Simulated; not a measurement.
The tin ion Sn3+, 47 electrons, occupied as [Kr] 4d9 5s1 4f1 (not the ground configuration). Method: scalar-relativistic Kohn-Sham, PBEsol, spin-polarised, spherical densities, finite nucleus; open shells are filled with parallel spins first (spin-orbit coupling, left out, can overturn this in heavy ions); Fermi nuclear charge, rms radius 4.6519 fm; computed with a radial shooting solver on a logarithmic mesh with Libxc functionals.

Normalised radial functions P(r) = r R(r), r in bohr:

r           4p up  4p down    5s up
0.004412   0.0136   0.0136   0.0719
0.005931   0.0228   0.0229   0.0869
0.007975   0.0379   0.0380   0.1014
0.01072    0.0620   0.0621   0.1126
0.01441    0.0994   0.0996   0.1157
0.01938    0.1545   0.1548   0.1039
0.02606    0.2298   0.2302   0.0699
0.03503    0.3209   0.3214   0.0090
0.0471     0.4085   0.4092  -0.0738
0.06332    0.4500   0.4507  -0.1550
0.08514    0.3808   0.3814  -0.1893
0.1145     0.1447   0.1448  -0.1259
0.1539    -0.2377  -0.2382   0.0439
0.2069    -0.5967  -0.5977   0.2320
0.2782    -0.6455  -0.6463   0.2677
0.374     -0.1971  -0.1968   0.0438
0.5028     0.5695   0.5712  -0.3016
0.676      1.1485   1.1502  -0.4246
0.9089     1.1608   1.1616  -0.1142
1.222      0.7434   0.7421   0.4320
1.643      0.3081   0.3051   0.7977
2.209      0.0778   0.0761   0.7520
2.97       0.0105   0.0102   0.4306
3.993      0.0006   0.0006   0.1441
5.368      0.0000   0.0000   0.0247
7.217      0.0000   0.0000   0.0018
9.704      0.0000   0.0000   0.0000

4p up: eigenvalue -128.88 eV, 2 radial nodes at r = 0.129, 0.406 bohr, <r> = 0.878 bohr, 90 % of the charge inside 1.29 bohr. 4p down: eigenvalue -127.74 eV, 2 radial nodes at r = 0.129, 0.406 bohr, <r> = 0.877 bohr, 90 % of the charge inside 1.29 bohr. 5s up: eigenvalue -41.202 eV, 4 radial nodes at r = 0.0363, 0.144, 0.389, 0.970 bohr, <r> = 2.03 bohr, 90 % of the charge inside 2.91 bohr.

Run time: the calculation behind this took 0.31 s of wall time on one thread (processor not recorded).
